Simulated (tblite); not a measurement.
**Question.** What does the GFN2-xTB structure of `C1CP(C2CC2)CCP1` look like in three dimensions?

**Answer.** 
```
atom  x, y, z in Å
C1    -2.1359    1.1605   -0.6107
C2    -0.6486    1.0282   -0.9250
P3     0.2836    0.3932    0.5578
C4     1.8297   -0.0991   -0.2970
C5     3.0449   -0.3674    0.5451
C6     2.9790    0.8687   -0.2870
C7    -0.5221   -1.2851    0.6338
C8    -2.0092   -1.1554    0.9499
P9    -2.9322   -0.5225   -0.5399
H10   -2.2803    1.6850    0.3389
H11   -2.6401    1.7292   -1.3986
H12   -0.2281    2.0052   -1.1840
H13   -0.4955    0.3535   -1.7747
H14    1.6958   -0.7062   -1.1882
H15    3.7113   -1.1619    0.2434
H16    2.9521   -0.2604    1.6163
H17    2.8417    1.8125    0.2206
H18    3.5992    0.9351   -1.1685
H19   -0.0168   -1.8568    1.4187
H20   -0.3771   -1.8081   -0.3181
H21   -2.4286   -2.1341    1.2043
H22   -2.1619   -0.4834    1.8002
H23   -4.0655   -0.1037    0.1729
```

Orientation and origin are arbitrary. Atoms count from 1 in this order. P9 (phosphine phosphorus) is pyramidal (angles 97.2°, 95.5° and 95.4°, sum 288.1°, 0.86 Å off the plane of its three neighbours). The 3-membered ring C4–C5–C6 has internal angles of 59.5° to 60.2°. Of the pairs four or more bonds apart, H14···H20 is among the closest relative to their van der Waals radii: 2.50 Å, 104 % of the sum of Bondi's values. The 5 C–C bonds span 1.492 Å (C5–C6, drawn single) to 1.526 Å (C1–C2, drawn single), a spread of 0.034 Å.

Bonds between heavy atoms (Å): C1–C2 1.526, C2–P3 1.863, P3–C4 1.834, C4–C5 1.503, C5–C6 1.492, P3–C7 1.863, C7–C8 1.526, C8–P9 1.863, C1–P9 1.863, C4–C6 1.503.

Computed geometry: GFN2-xTB, gas phase.

Point group: Cs (tolerance 0.08 Å). Its GFN2-xTB frequencies are all real (lowest 40 cm⁻¹). The numbers are those of one conformer (C2–P3–C4–C5 165°, P9–C1–C2–P3 -74°, C1–C2–P3–C4 164°, P3–C4–C5–C6 -108°, C2–P3–C7–C8 -65°). 3 starts were optimised and ended at 0.00, 0.55 and 1.25 kcal/mol (GFN2-xTB); the lowest of these is shown.

Wall-clock times with 23 atoms in the input: GFN2-xTB geometry optimisation, 0.27 s; GFN2-xTB harmonic vibrations run, 0.98 s. They ran on one thread of Arm Neoverse V2. The times give a sense of scale, and aren't a controlled comparison. The hosts were shared with other jobs.
